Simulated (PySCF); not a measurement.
Computed with PySCF with ωB97X-D3(BJ)/def2-TZVP // B3LYP-D3(BJ)/def2-SVP. Gas-phase values, no solvent. One relaxed conformer stands for a flexible species; it need not be the lowest. Excitations are Tamm–Dancoff values on a coarser integration grid. The basis has no diffuse functions, so Rydberg states are missing or too high.

Reference species: [In(CH3)3(H2O)] (neutral, multiplicity 1).

```json
{
 "HOMO": "-8.97 eV",
 "HOMO–LUMO gap": "10.34 eV",
 "T1 excitation (TDA)": "5.68 eV"
}
```

After one change: the HOMO rises by 0.39 eV; the HOMO–LUMO gap rises by 0.12 eV; the T1 excitation (TDA) rises by 0.03 eV.

### Question
Name the change that produced these shifts. The new species is one of these.
A. [In(CH3)3(O(CH3)2)]
B. [In(CH3)3(CH3OH)]
C. [In(CH3)3(CH3CN)]
D. [In(CH3)3(pyridine)]

### Answer
C, [In(CH3)3(CH3CN)]
